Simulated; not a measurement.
The americium ion Am+, 94 electrons, occupied as [Rn] 5f7 7s1. Calculated with a radial shooting solver on a logarithmic mesh with Libxc functionals: Dirac Kohn-Sham, BLYP, spin-unpolarised, spherical densities, point nucleus; open shells fill j = l - 1/2 first.

Normalised radial functions P(r) = r R(r) (large component), r in bohr:

r           5f7/2
0.001003   0.0000
0.001371   0.0000
0.001888   0.0000
0.0026     0.0000
0.00358    0.0000
0.004891   0.0000
0.006736   0.0000
0.009276   0.0001
0.01277    0.0003
0.01759    0.0010
0.02403    0.0029
0.0331     0.0085
0.04558    0.0230
0.06277    0.0574
0.08575    0.1254
0.1181     0.2410
0.1626     0.3800
0.224      0.4534
0.3084     0.3308
0.4214    -0.0284
0.5803    -0.5106
0.7991    -0.8471
1.1       -0.8841
1.503     -0.7060
2.07      -0.4610
2.851     -0.2571
3.926     -0.1220
5.407     -0.0460
7.387     -0.0125
10.17     -0.0020

5f7/2: eigenvalue -7.680 eV, 1 radial node at r = 0.413 bohr, <r> = 1.40 bohr, 90 % of the charge inside 2.33 bohr.

Run time: the calculation behind this needed 0.33 s on one thread (processor not recorded).
